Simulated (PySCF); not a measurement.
Someone meant to run CASSCF(4,5)/STO-3G run with PySCF on C₃H₈F₂GaN (SMILES CC(C)[NH][Ga]([F])[F]), singlet, at a GFN2-xTB geometry (such geometries of metal compounds can be far from the true shape).

The PySCF input:
```python
from pyscf import gto, scf, mcscf
import numpy

mol = gto.Mole()
mol.atom = '''
    Ga    0.344138    0.105685    0.889258
    F    -0.050324   -1.403558    1.679442
    F     1.002514    1.288778    2.001480
    N    -0.007906    0.752355   -0.806072
    C    -0.235604   -0.073482   -1.988948
    C    -0.646185   -1.470824   -1.549647
    C    -1.342982    0.586549   -2.814562
    H     0.566251    1.567274   -0.998287
    H     0.674525   -0.138259   -2.602672
    H    -0.916831   -2.088317   -2.402068
    H     0.181375   -1.947652   -1.015974
    H    -1.498689   -1.398792   -0.871529
    H    -1.537791    0.001506   -3.709349
    H    -2.253048    0.650408   -2.223868
    H    -1.049801    1.590686   -3.110095
'''
mol.basis = 'sto-3g'
mol.charge = 0
mol.spin = 0
mol.verbose = 4
mol.build()

mf = scf.RHF(mol)
mf.kernel()
mc = mcscf.CASSCF(mf, 5, 4)
mc.fix_spin_(ss=0.0)
mc.max_cycle_macro = 1
mc.kernel()
occ = numpy.linalg.eigvalsh(mc.fcisolver.make_rdm1(mc.ci, mc.ncas, mc.nelecas))[::-1]
ss = mc.fcisolver.spin_square(mc.ci, mc.ncas, mc.nelecas)[0]
print('natural occupations', occ.round(4), ' <S^2>', round(ss, 4))
```

What the program printed (banner, timings and long lists left out):

```
******** <class 'pyscf.mcscf.mc1step.CASSCF'> ********
CAS (2e+2e, 5o), ncore = 39, nvir = 12
max_cycle_macro = 1
max_cycle_micro = 4
conv_tol = 1e-07
conv_tol_grad = None
orbital rotation max_stepsize = 0.02
orbital rotation threshold for CI restart = 0.01
augmented hessian ah_max_cycle = 30
augmented hessian ah_conv_tol = 1e-12
augmented hessian ah_linear dependence = 1e-14
augmented hessian ah_level shift = 1e-08
augmented hessian ah_start_tol = 2.5
augmented hessian ah_start_cycle = 3
augmented hessian ah_grad_trust_region = 3
kf_trust_region = 3
kf_interval = 4
ci_response_space = 4
ci_grad_trust_region = 3
with_dep4 0
natorb = False
canonicalization = True
sorting_mo_energy = False
ao2mo_level = 2
internal_rotation = False
******** <class 'pyscf.fci.addons.SpinPenaltyFCISolver'> ********
max. cycles = 50
conv_tol = 1e-08
davidson only = True
linear dependence = 1e-12
level shift = 0.001
max iter space = 12
nroots = 1
pspace_size = 400
spin = None
CASCI E = -2267.62352374442  S^2 = 0.0000000
Set conv_tol_grad to 0.000316228
macro iter   1 ( 21 JK    4 micro), CASSCF E = -2267.63019703681  dE = -6.67329240e-03  S^2 = 0.0000000
               |grad[o]|=0.0341  |grad[c]|=0.109  |ddm|=0.0291  |maxRot[o]|=0.295
1-step CASSCF not converged,   1 macro ( 21 JK   4 micro) steps
CASSCF canonicalization
Density matrix diagonal elements [1.96514025 1.98013208 0.01616285 0.03621418 0.00235064]
CASSCF energy = -2267.63019703681
CASCI E = -2267.63019703681  E(CI) = -4.86721718251147  S^2 = 0.0000000
natural occupations [1.9920e+00 1.9678e+00 3.5500e-02 4.3000e-03 4.0000e-04]  <S^2> 0.0
```

Q: What went wrong, and how is it mended?

A: max_cycle_macro is too small. The run doesn't converge: `1-step CASSCF not converged,   1 macro ( 21 JK   4 micro) steps`. Mend: leave the default.
```diff
 mc.fix_spin_(ss=0.0)
-mc.max_cycle_macro = 1
 mc.kernel()
```
The mended run converges to -2267.65612 Eh.
